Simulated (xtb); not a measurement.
xtb input (GFN1-xTB):

```bash
xtb mol.xyz --gfn 1 --sp --chrg 0 --uhf 0
```
mol.xyz:
```
3

B     -0.00000000    -0.00000000    -0.63426056
O     -0.00000000    -0.00000000    -1.83903293
Cl     0.00000000     0.00000000     1.05197449
```

End of the output:

```
         :::::::::::::::::::::::::::::::::::::::::::::::::::::
         ::                     SUMMARY                     ::
         :::::::::::::::::::::::::::::::::::::::::::::::::::::
         :: total energy             -10.447094238061 Eh    ::
         :: gradient norm              0.028617430986 Eh/a0 ::
         :: HOMO-LUMO gap              8.006728736133 eV    ::
         ::.................................................::
         :: SCC energy               -10.529795857329 Eh    ::
         :: -> electrostatic           0.046593472668 Eh    ::
         :: repulsion energy           0.083297170660 Eh    ::
         :: dispersion energy         -0.000595551392 Eh    ::
         :: halogen bond corr.         0.000000000000 Eh    ::
         :: add. restraining           0.000000000000 Eh    ::
         :: total charge              -0.000000000000 e     ::
         :::::::::::::::::::::::::::::::::::::::::::::::::::::

           -------------------------------------------------
          |                Property Printout                |
           -------------------------------------------------

    * Orbital Energies and Occupations

         #    Occupation            Energy/Eh            Energy/eV
      -------------------------------------------------------------
         1        2.0000           -0.9545618             -25.9749
         2        2.0000           -0.7801887             -21.2300
         3        2.0000           -0.6170032             -16.7895
         4        2.0000           -0.5718108             -15.5598
         5        2.0000           -0.5718108             -15.5598
         6        2.0000           -0.5441789             -14.8079
         7        2.0000           -0.5028713             -13.6838
         8        2.0000           -0.5028713             -13.6838 (HOMO)
         9                         -0.2086295              -5.6771 (LUMO)
        10                         -0.2086295              -5.6771
        11                         -0.1753099              -4.7704
        12                         -0.0848370              -2.3085
        13                         -0.0848370              -2.3085
        14                         -0.0214505              -0.5837
        15                         -0.0214505              -0.5837
        16                          0.1712473               4.6599
        17                          1.2464164              33.9167
      -------------------------------------------------------------
Note: The following floating-point exceptions are signalling: IEEE_DENORMAL
normal termination of xtb
                  HL-Gap            0.2942419 Eh            8.0067 eV
             Fermi-level           -0.3557504 Eh           -9.6805 eV

  Mulliken/CM5 charges         n(s)   n(p)   n(d)
     1B     0.55331  0.42254   0.850  1.596  0.000
     2O    -0.48215 -0.43872   1.718  4.764  0.000
     3Cl   -0.07117  0.01618   1.924  5.161 -0.015

Wiberg/Mayer (AO) data.
largest (>0.10) Wiberg bond orders for each atom

 ---------------------------------------------------------------------------
     #   Z sym  total        # sym  WBO       # sym  WBO       # sym  WBO
 ---------------------------------------------------------------------------
     1   5 B    3.316 --     2 O    2.101     3 Cl   1.215
     2   8 O    2.223 --     1 B    2.101     3 Cl   0.122
     3  17 Cl   1.337 --     1 B    1.215     2 O    0.122
 ---------------------------------------------------------------------------

Topologies differ in total number of bonds
Writing topology from bond orders to xtbtopo.mol

 dipole moment from electron density (au)
     X       Y       Z
   0.0000  -0.0000   1.1007  total (Debye):    2.798

           -------------------------------------------------
          | TOTAL ENERGY              -10.447094238061 Eh   |
          | GRADIENT NORM               0.028617430986 Eh/α |
          | HOMO-LUMO GAP               8.006728736133 eV   |
           -------------------------------------------------

------------------------------------------------------------------------
------------------------------------------------------------------------
 total:
 SCF:
```
